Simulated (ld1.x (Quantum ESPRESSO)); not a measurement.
**How hard is this nickel (Ni) TM potential?**

```json
{
  "Element": "Ni (Z = 28)",
  "Generator": "ld1.x (Quantum ESPRESSO) 7.5",
  "Type": "norm-conserving Troullier–Martins (Kleinman–Bylander form)",
  "Functional": "PBE",
  "Relativity": "scalar-relativistic",
  "Frozen core": "[Ne]",
  "Valence charge": "18",
  "Reference configuration": "3s2 3p6 3d8 4s1 4p0 (charge +1)",
  "Partial waves": "3s (bound): rc 1.05 bohr; 3d (bound): rc 1.55 bohr; 4f channel at -0.05 Ry: rc 1.65 bohr; 3p (bound): rc 0.85 bohr",
  "Local potential": "the p channel",
  "Core correction": "Bessel-smoothed model core inside 0.60 bohr"
}
```

Occupied shells without a wave of their own: 4s. They enter only through the test configuration that unscreens the potential, and ld1.x also counts them in the model core charge.

The pseudo-atom Hamiltonian at the reference potential is diagonalised in spherical Bessel functions j_l(qr) that vanish at 20 bohr, with q² up to the cutoff. All-electron valence levels (Ry): 3s -8.8322, 4s -0.9690, 3d -1.3174, 3p -5.9174, 4p -0.5573.

Task: How do the lowest levels (Ry) of each channel move with the cutoff, and are there ghosts?

Result:

| cutoff (Ry) | s #1 | s #2 | s #3 | d #1 | f #1 | p #1 | p #2 | Σ f·Δε (mRy) |
| --- | --- | --- | --- | --- | --- | --- | --- | --- |
| 8 | -7.5444 | -0.8104 | -0.2225 | -0.2213 | -0.0516 | -2.1063 | -0.3358 | 34392.2 |
| 18 | -8.6306 | -0.9704 | -0.2558 | -0.2490 | -0.0516 | -4.0210 | -0.4505 | 20350.3 |
| 35 | -8.6755 | -0.9870 | -0.2595 | -0.3767 | -0.0516 | -5.5353 | -0.5326 | 10136.5 |
| 55 | -8.7871 | -0.9895 | -0.2598 | -0.9595 | -0.0516 | -5.8729 | -0.5546 | 3223.2 |
| 80 | -8.8236 | -0.9907 | -0.2600 | -1.2739 | -0.0516 | -5.9091 | -0.5580 | 416.8 |
| 120 | -8.8269 | -0.9910 | -0.2601 | -1.3170 | -0.0516 | -5.9132 | -0.5582 | 40.2 |
| 200 | -8.8320 | -0.9913 | -0.2601 | -1.3173 | -0.0516 | -5.9174 | -0.5584 | 2.0 |
| 350 | -8.8322 | -0.9913 | -0.2601 | -1.3174 | -0.0516 | -5.9176 | -0.5584 | 0.0 |
| 400 | -8.8322 | -0.9913 | -0.2601 | -1.3174 | -0.0516 | -5.9176 | -0.5584 | 0.0 |

Result: no extra level below or beside the all-electron valence levels (s, d, f, p tested); 10 mRy is reached at 160 Ry and 1 mRy at 260 Ry.

The potential misses its own reference levels by up to 0.3 eV. ld1.x takes every shell without a wave as core, so the model core holds the 4s electrons as well and exchange and correlation see them twice. This cancels in the reference configuration, but the file is broken for other ones, and its errors say nothing about a proper core correction. Its largest configuration-test error is -809 meV.

The run behind this took 1.6 s on one thread (processor not recorded).
